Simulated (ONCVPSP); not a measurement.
## PW91 ONCV dataset for beryllium (Be), non-relativistic all-electron reference.

Input for ONCVPSP 4.0.1:

```
# ATOM AND REFERENCE CONFIGURATION
# atsym  z   nc   nv     iexc    psfile
  Be 4.00    0    3  -109134      upf
#
#   n    l    f
    1    0    2.00
    2    0    1.75
    2    1    0.25
#
# PSEUDOPOTENTIAL AND OPTIMIZATION
# lmax
    2
#
#   l,   rc,      ep,       ncon, nbas, qcut
    0    0.85    0.00    4    7   14.70
    1    4.00    0.00    5    8    2.90
    2    3.25    0.10    4    8    3.20
#
# LOCAL POTENTIAL
# lloc, lpopt,  rc(5),   dvloc0
    4    5    0.80    0.00
#
# VANDERBILT-KLEINMAN-BYLANDER PROJECTORs
# l, nproj, debl
    0    2    0.80
    1    2    2.20
    2    3    2.40
#
# MODEL CORE CHARGE
# icmod, fcfact, rcfact
    0    0.00    0.00
#
# LOG DERIVATIVE ANALYSIS
# epsh1, epsh2, depsh
   -5.00    5.00    0.04
#
# OUTPUT GRID
# rlmax, drl
    6.00    0.01
#
# TEST CONFIGURATIONS
# ncnf
    4
# nvcnf
#   n    l    f
    3
    1    0    2.00
    2    0    2.00
    2    1    0.00
#
    3
    1    0    2.00
    2    0    1.00
    2    1    0.00
#
    3
    1    0    2.00
    2    0    0.00
    2    1    0.00
#
    3
    1    0    2.00
    2    0    1.50
    2    1    0.00
#
```

Command:

```bash
oncvpspnr.x < Be.dat > Be.out
```

Resulting log (shortened: citation, most of the input echo, consistency checks and plot data are left out):

```
ONCVPSP  (Optimized Norm-Conservinng Vanderbilt PSeudopotential)
scalar-relativistic version 4.0.1

#   n    l    f        energy (Ha)
    1    0    2.00    -3.9256715E+00
    2    0    1.75    -2.1300733E-01
    2    1    0.25    -8.0732840E-02

Reference configufation results
  iterations    25
  all-electron total energy (Ha)   -1.46149344D+01

Begin loop to  construct optimized pseudo wave functions
and semi-local pseudopoentials for all angular momenta

Calculating optimized projector #   1

 for l=   0

    Fraction of norm inside rc  0.935775
    Optimizing pswf for qcut=  14.68 a_B^-1,  ecut= 107.73 Ha
    Residual kinetic energy error=  2.46D-06 Ha

    Energy error per electron        Cutoff
         Ha          eV             Ha
         0.01000     0.27211       62.40
         0.00100     0.02721       78.37
         0.00010     0.00272       91.09
         0.00001     0.00027      101.00

Calculating optimized projector #   2

 for l=   0

    Fraction of norm inside rc  0.023943
    Optimizing pswf for qcut=  14.68 a_B^-1,  ecut= 107.73 Ha
    Residual kinetic energy error=  9.96D-07 Ha

    Energy error per electron        Cutoff
         Ha          eV             Ha
         0.01000     0.27211       40.25
         0.00100     0.02721       63.28
         0.00010     0.00272       82.01
         0.00001     0.00027       96.15

   Wellstate for l =  1  n =  6
     eigenvalue =   2.1193
     asymptotic potential =   2.6193
     half-point radius =  6.5982

Calculating optimized projector #   1

 for l=   1

    Fraction of norm inside rc  0.738473
    Optimizing pswf for qcut=   2.90 a_B^-1,  ecut=   4.20 Ha
    Residual kinetic energy error=  5.97D-05 Ha

    Energy error per electron        Cutoff
         Ha          eV             Ha
         0.01000     0.27211        2.08
         0.00100     0.02721        3.15
         0.00010     0.00272        4.09
         0.00001     0.00027        9.83

Calculating optimized projector #   2

 for l=   1

    Fraction of norm inside rc  0.301192
    Optimizing pswf for qcut=   2.90 a_B^-1,  ecut=   4.20 Ha
    Residual kinetic energy error=  3.32D-02 Ha

    Energy error per electron        Cutoff
         Ha          eV             Ha
         0.01000     0.27211        5.78
         0.00100     0.02721       13.81
         0.00010     0.00272       16.11
         0.00001     0.00027       17.83

   Wellstate for l =  2  n =  3
     eigenvalue =   0.1000
     asymptotic potential =   0.6000
     half-point radius = 12.1454

   Wellstate for l =  2  n =  6
     eigenvalue =   2.5000
     asymptotic potential =   3.0000
     half-point radius =  5.6086

   Wellstate for l =  2  n =  8
     eigenvalue =   4.9000
     asymptotic potential =   5.4000
     half-point radius =  5.5837

Calculating optimized projector #   1

 for l=   2

    Fraction of norm inside rc  0.058482
    Optimizing pswf for qcut=   3.20 a_B^-1,  ecut=   5.12 Ha
    Residual kinetic energy error=  8.67D-07 Ha

    Energy error per electron        Cutoff
         Ha          eV             Ha
         0.01000     0.27211        0.46
         0.00100     0.02721        1.33
         0.00010     0.00272        2.44
         0.00001     0.00027        3.77

Calculating optimized projector #   2

 for l=   2

    Fraction of norm inside rc  0.261433
    Optimizing pswf for qcut=   3.20 a_B^-1,  ecut=   5.12 Ha
    Residual kinetic energy error=  4.31D-03 Ha

    Energy error per electron        Cutoff
         Ha          eV             Ha
         0.01000     0.27211        4.93
         0.00100     0.02721       10.50
         0.00010     0.00272       25.98
         0.00001     0.00027       30.35

Calculating optimized projector #   3

 for l=   2

    Fraction of norm inside rc  0.188143
    Optimizing pswf for qcut=   3.20 a_B^-1,  ecut=   5.12 Ha
    Residual kinetic energy error=  1.04D+00 Ha

    Energy error per electron        Cutoff
         Ha          eV             Ha
         0.01000     0.27211        7.68
         0.00100     0.02721       15.73
         0.00010     0.00272       32.51
         0.00001     0.00027       36.99

Construct Vanderbilt / Kleinmman-Bylander projectors

B matrix Hermiticity error, ll=   0
   1   2   -4.2065E-09

  Orthonormal projector coefficients -1.2099E+01 -3.3207E+00

B matrix Hermiticity error, ll=   1
   1   2    5.1030E-08

  Orthonormal projector coefficients  1.1619E+01 -4.9354E-01

B matrix Hermiticity error, ll=   2
   1   2    2.9274E-08
   1   3   -8.7269E-08
   2   3   -1.7726E-07

  Orthonormal projector coefficients  1.4232E+00 -9.1117E-01 -3.5778E-01

Pseudoatom total energy  -14.352169

Diagnostic tests using Vanderbilt-Kleinman-Bylander pseudopotentials
  1 or more projectors used as specified by nproj input data

   l    rcore       rmatch      e in        delta e   norm test  slope test

   0   0.8532584   0.8791652  -3.9256715  -0.0000002   0.9999999   0.9999998
   0   0.8532584   0.8791652  -0.2130073   0.0000000   1.0000000   1.0000000

   1   4.0175159   4.1394964  -0.0807328   0.0000000   1.0000000   1.0000000
   1   4.0175159   4.1394964   2.1192672  -0.0000001   0.9999998   0.9999998

   2   3.2585792   3.3575167   0.1000000  -0.0000000   1.0000000   1.0000000
   2   3.2585792   3.3575167   2.5000000   0.0000001   1.0000002   1.0000002
   2   3.2585792   3.3575167   4.9000000  -0.0000002   1.0000007   1.0000007

 Testing for bound ghosts
   n   l    E NL Schr. Eq   E Basis Diag.   E Cutoff

   1   0       -3.925672       -3.925527    259.55
   2   0       -0.213007        0.376970    259.55

   2   1       -0.080733       -0.080525     18.73

 Testing for highly-localized positive-energy ghosts
       l    <radius>/rc     E Basis Diag.   E Cutoff

       1        0.946902       14.831357     18.73  WARNING - GHOST(+)

       1        0.943738       19.147568     18.73  WARNING - GHOST(+)

Test configuration 0

   n   l     f        eae           eps        diff
   1   0  2.0000   -3.92567149   -3.92567173   -2.35D-07
   2   0  1.7500   -0.21300733   -0.21300733    0.00D+00
   2   1  0.2500   -0.08073284   -0.08073284    0.00D+00

    Total energies and differences
      AE_ref= -1.46149344D+01  AE_tst= -1.46149344D+01  dif=  0.00D+00
      PS_ref= -1.43521692D+01  PS_tst= -1.43521692D+01  dif= -5.33D-15
      PSP excitation error=  5.33D-15

Test configuration 1

   n   l     f        eae           eps        diff
   1   0  2.0000   -3.91154342   -3.90801445    3.53D-03
   2   0  2.0000   -0.20718978   -0.20668540    5.04D-04

    Total energies and differences
      AE_ref= -1.46149344D+01  AE_tst= -1.46479370D+01  dif= -3.30D-02
      PS_ref= -1.43521692D+01  PS_tst= -1.43851158D+01  dif= -3.29D-02
      PSP excitation error= -5.60D-05

Test configuration 2

   n   l     f        eae           eps        diff
   1   0  2.0000   -4.33733248   -4.33150502    5.83D-03
   2   0  1.0000   -0.50435774   -0.50332008    1.04D-03

    Total energies and differences
      AE_ref= -1.46149344D+01  AE_tst= -1.42959588D+01  dif=  3.19D-01
      PS_ref= -1.43521692D+01  PS_tst= -1.40339067D+01  dif=  3.18D-01
      PSP excitation error=  7.13D-04

Test configuration 3

   n   l     f        eae           eps        diff
   1   0  2.0000   -4.87006001   -4.86058524    9.47D-03

    Total energies and differences
      AE_ref= -1.46149344D+01  AE_tst= -1.36339510D+01  dif=  9.81D-01
      PS_ref= -1.43521692D+01  PS_tst= -1.33732041D+01  dif=  9.79D-01
      PSP excitation error=  2.02D-03

Test configuration 4

   n   l     f        eae           eps        diff
   1   0  2.0000   -4.10944619   -4.10493208    4.51D-03
   2   0  1.5000   -0.35006327   -0.34929506    7.68D-04

    Total energies and differences
      AE_ref= -1.46149344D+01  AE_tst= -1.45092127D+01  dif=  1.06D-01
      PS_ref= -1.43521692D+01  PS_tst= -1.42467093D+01  dif=  1.05D-01
      PSP excitation error=  2.62D-04
```

oncvpspnr.x prints “scalar-relativistic version” in its banner although the run is non-relativistic.

The run took about 6.7 s on one core of a shared server CPU.
